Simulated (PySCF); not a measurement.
Finite-field polarisability of O⁻ (oxygen, charge -1)

[He] 2s2 2p5, 2P determinant. Calculation: PySCF 2.14, in aug-cc-pVQZ-DK; scalar relativity by spin-free X2C-1e. Frozen: 1s2. Energy changes in a uniform field (μhartree):

```json
{"axis": "x", "F (au)": "0.0045", "HF": "-100.499", "MP2": "-123.068", "CCSD": "-119.088", "CCSD(T)": "-124.746"}
{"axis": "x", "F (au)": "0.009", "HF": "-402.153", "MP2": "-492.593", "CCSD": "-476.673", "CCSD(T)": "-499.363"}
{"axis": "y", "F (au)": "0.0035", "HF": "-98.366", "MP2": "-122.446", "CCSD": "-119.435", "CCSD(T)": "-128.065"}
{"axis": "y", "F (au)": "0.007", "HF": "-394.241", "MP2": "-489.970", "CCSD": "-478.434", "CCSD(T)": "-512.946"}
```

By symmetry the remaining axis equals y.

Q: Derive α along x at CCSD(T) from the two fields.

A: With ΔE = −αF²/2 − γF⁴/24, α = −(16 ΔE(F) − ΔE(2F))/(6F²) = 12.32 bohr³.

Q: And the mean polarisability at each level?

A: The components xx, yy, zz at CCSD(T) are 12.32, 20.90, 20.90, the third axis being equal by symmetry to one of the two computed. Means: HF 14.01, MP2 17.38, CCSD 16.91, CCSD(T) 18.04 bohr³.

The polarisability of an anion needs two sets of diffuse s and p functions; this basis lacks them, so these values show the method and not the converged property.
